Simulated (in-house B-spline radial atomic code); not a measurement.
Whole-atom quantities along the 61-electron series, configuration [Kr] 4d10 4f14 5s1. Breit and QED terms are first order and not part of the total energy; the density at the nucleus is averaged over the nuclear charge. Computed with an all-electron radial atomic-structure program (B-spline basis): Dirac-Hartree-Fock, average of the configuration, finite nuclei.

For ions that NIST doesn't list, the configuration is carried over from the isoelectronic series.

| ion | Z | E/Z² (Eh) | Σ<r²> (bohr²) | n(0)/Z³ (bohr⁻³) | Lamb diamagnetic shielding (ppm) | repulsion over attraction | Breit energy (eV) | vacuum polarisation (eV) | Dirac less non-relativistic energy (Eh) |
| --- | --- | --- | --- | --- | --- | --- | --- | --- | --- |
| Mt48+ | 109 | -3.585 | 2.9465 | 17.227 | 18251.1 | 0.089817 | 1853.97 | -645.43 | -5502.56 |
| Ds49+ | 110 | -3.6058 | 2.8625 | 18.223 | 18606.9 | 0.088553 | 1921.3 | -689.31 | -5769.7 |
| Rg50+ | 111 | -3.6269 | 2.7818 | 19.381 | 18974.7 | 0.087284 | 1991.04 | -736.99 | -6049.87 |
| Cn51+ | 112 | -3.6484 | 2.7043 | 20.568 | 19352.8 | 0.086019 | 2063.12 | -787.91 | -6342.36 |
| Fl53+ | 114 | ? | ? | ? | ? | ? | ? | ? | ? |
| Mc54+ | 115 | -3.7152 | 2.489 | 24.782 | 20563.1 | 0.082215 | 2295.15 | -965.8 | -7304.28 |
| Lv55+ | 116 | ? | ? | ? | ? | ? | ? | ? | ? |
| Ts56+ | 117 | -3.7618 | 2.3584 | 28.14 | 21440.3 | 0.079675 | 2464.22 | -1108.57 | -8022.51 |
| Og57+ | 118 | -3.7858 | 2.2966 | 30.05 | 21903.5 | 0.078399 | 2553.58 | -1188.81 | -8407.56 |

Fill in the row of Fl53+.

E/Z² (Eh): -3.6925; Σ<r²> (bohr²): 2.558; n(0)/Z³ (bohr⁻³): 23.233; Lamb diamagnetic shielding (ppm): 20145.8; repulsion over attraction: 0.083487; Breit energy (eV): 2215.01; vacuum polarisation (eV): -901.76; Dirac less non-relativistic energy (Eh): -6968.58.

Fill in the row of Lv55+.

E/Z² (Eh): -3.7382; Σ<r²> (bohr²): 2.4225; n(0)/Z³ (bohr⁻³): 26.37; Lamb diamagnetic shielding (ppm): 20993.6; repulsion over attraction: 0.080948; Breit energy (eV): 2378.1; vacuum polarisation (eV): -1034.27; Dirac less non-relativistic energy (Eh): -7654.86.

With what power of Z does the column «Dirac less non-relativistic energy (Eh)» change over this range?

A fit of the logarithm of its size against log Z from Z = 109 to 118 has slope 5.34. An unscreened hydrogenic electron would give 4 at low Z; screening makes the apparent power larger near the neutral end, and relativity raises it again at high Z.

Timing: 18 timed runs behind this took 0.06 to 1.3 s of wall time each (median 0.44 s), on one thread (processor not recorded).
